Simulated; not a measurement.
Computed with an electronic-structure code on PBE0-D4/def2-TZVP structures; ΔE is electronic, products minus reactants. CCSD(T)/CBS adds triple-zeta CCSD(T) − MP2 to the extrapolated MP2 energy (def2 sets, frozen cores). Functionals use def2-TZVPP. HSE06 is defined as in plane-wave codes. For Ga outer-core shells are correlated without core-valence functions, which leaves a few kJ/mol of doubt a bond. Scalar relativity is left out up to krypton. Each species was taken in one conformer, which may not be the lowest.

Reaction (redistribution): `CC1=CC(C)=[O+][Al-]([CH3])([F])[O]1` + `O=C=[N][Ga]([F])[F]` → `[CH3][Al]([F])[N]=C=O` + `CC1=CC(C)=[O+][Ga-]([F])([F])[O]1`

`CC1=CC(C)=[O+][Al-]([CH3])([F])[O]1`:

Cartesian coordinates in Å:
```
C -1.200 0.550 2.609
C -0.598 0.162 1.302
C -1.401 -0.015 0.175
C -0.890 -0.343 -1.081
C -1.797 -0.482 -2.256
O 0.348 -0.532 -1.315
Al 1.686 -0.599 -0.080
C 3.181 0.559 -0.509
F 1.968 -2.211 0.227
O 0.669 0.022 1.299
H -2.281 0.662 2.553
H -0.749 1.487 2.944
H -0.947 -0.209 3.353
H -2.467 0.129 0.275
H -1.479 0.215 -3.035
H -2.839 -0.298 -2.002
H -1.691 -1.489 -2.667
H 3.706 0.220 -1.407
H 3.916 0.580 0.301
H 2.863 1.591 -0.687
```

`O=C=[N][Ga]([F])[F]`:

```xyz
6

O     0.144   -1.006   -2.629
C     0.044   -0.844   -1.485
N    -0.071   -0.761   -0.288
Ga   -0.046    0.468    1.022
F     0.210    2.152    0.716
F    -0.282   -0.009    2.664
```

`[CH3][Al]([F])[N]=C=O`:

```xyz
9

C     1.451    0.208   -0.879
Al    0.102    0.617    0.433
F     0.221    1.926    1.422
N    -1.334   -0.383    0.651
C    -2.320   -1.034    0.829
O    -3.280   -1.673    0.997
H     1.881   -0.781   -0.695
H     1.018    0.181   -1.883
H     2.261    0.939   -0.876
```

`CC1=CC(C)=[O+][Ga-]([F])([F])[O]1`:

Z-matrix (Å, degrees):
```
C
C 1 1.490
H 1 1.088 2 112.5
H 1 1.093 2 108.9 3 -121.9
H 1 1.093 2 108.9 3 121.8
C 2 1.395 1 120.2 3 -0.1
O 2 1.277 1 114.7 3 179.9
C 6 1.395 2 125.3 1 -180.0
H 6 1.080 2 117.4 1 0.0
Ga 7 1.883 2 123.7 1 180.0
C 8 1.491 6 120.2 2 180.0
O 8 1.277 6 125.1 2 -0.0
F 10 1.747 7 110.0 2 114.3
F 10 1.747 7 110.0 2 -114.3
H 11 1.093 8 108.9 6 -121.7
H 11 1.088 8 112.5 6 0.2
H 11 1.093 8 108.9 6 122.0
```

```json
{"level": "LDA (SPW92)", "ΔE (kcal/mol)": "2.8", "difference from CCSD(T)/CBS": "0.1"}
{"level": "PBE-D4", "ΔE (kcal/mol)": "3.6", "difference from CCSD(T)/CBS": "0.9"}
{"level": "BLYP-D4", "ΔE (kcal/mol)": "3.4", "difference from CCSD(T)/CBS": "0.7"}
{"level": "HSE06-D4", "ΔE (kcal/mol)": "3.3", "difference from CCSD(T)/CBS": "0.6"}
{"level": "BHLYP-D4", "ΔE (kcal/mol)": "2.7", "difference from CCSD(T)/CBS": "0.0"}
{"level": "ωB97M-V", "ΔE (kcal/mol)": "3.5", "difference from CCSD(T)/CBS": "0.8"}
{"level": "B2PLYP", "ΔE (kcal/mol)": "2.8", "difference from CCSD(T)/CBS": "0.1"}
{"level": "HSE06", "ΔE (kcal/mol)": "3.2", "difference from CCSD(T)/CBS": "0.5"}
{"level": "CAM-B3LYP", "ΔE (kcal/mol)": "2.9", "difference from CCSD(T)/CBS": "0.2"}
{"level": "LC-ωPBE", "ΔE (kcal/mol)": "3.3", "difference from CCSD(T)/CBS": "0.6"}
{"level": "HF/def2-SVP", "ΔE (kcal/mol)": "1.5", "difference from CCSD(T)/CBS": "-1.2"}
{"level": "CCSD/def2-SVP", "ΔE (kcal/mol)": "2.5", "difference from CCSD(T)/CBS": "-0.2"}
{"level": "CCSD/def2-TZVPP", "ΔE (kcal/mol)": "2.4", "difference from CCSD(T)/CBS": "-0.3"}
{"level": "CCSD(T)/def2-TZVPP", "ΔE (kcal/mol)": "2.4", "difference from CCSD(T)/CBS": "-0.3"}
{"level": "HF/def2-QZVPP", "ΔE (kcal/mol)": "2.9", "difference from CCSD(T)/CBS": "0.2"}
{"level": "MP2/CBS(def2)", "ΔE (kcal/mol)": "3.0", "difference from CCSD(T)/CBS": "0.3"}
{"level": "CCSD(T)/CBS", "ΔE (kcal/mol)": "2.7", "difference from CCSD(T)/CBS": "0"}
```

Largest T1 diagnostic among the species: 0.016.

Leaving LDA and LC-ωPBE aside and taking each functional with its dispersion term where it has one, the values, not all of them listed here, spread over 1.3 kcal/mol, from BHLYP-D4 to revPBE-D4.

CCSD(T)/CBS has its own doubt, a few kJ/mol and more with outer-core shells, so smaller differences from it don't rank the levels.

Wall times of runs on species here (6 to 20 atoms): revPBE-D4/def2-TZVPP single point (4 runs), 0.9 to 3.3 s each on 4 threads, plus one NVIDIA H100 GPU for 2 of the runs; PBE-D4/def2-TZVPP single point (4 runs), 1.1 to 3.9 s each on 4 threads, plus one NVIDIA H100 GPU for 2 of the runs; HSE06-D4/def2-TZVPP single point, 2.7 s on 4 threads; CCSD(T)/def2-SVP single point (4 runs), 2.5 to 7 s each on 4 threads, plus one NVIDIA H100 GPU for 2 of the runs; MP2/def2-QZVPP single point (4 runs), 9 to 16 s each on 4 threads, plus one NVIDIA H100 GPU for 2 of the runs; PBE0-D4/def2-TZVP vibrational analysis (2 runs), 68 to 89 s each on 4 threads. They ran on AMD EPYC 7R13 or Intel Xeon Platinum 8581C (where recorded). Some hosts and some GPUs were shared, so the times are rough. The program was a development build.
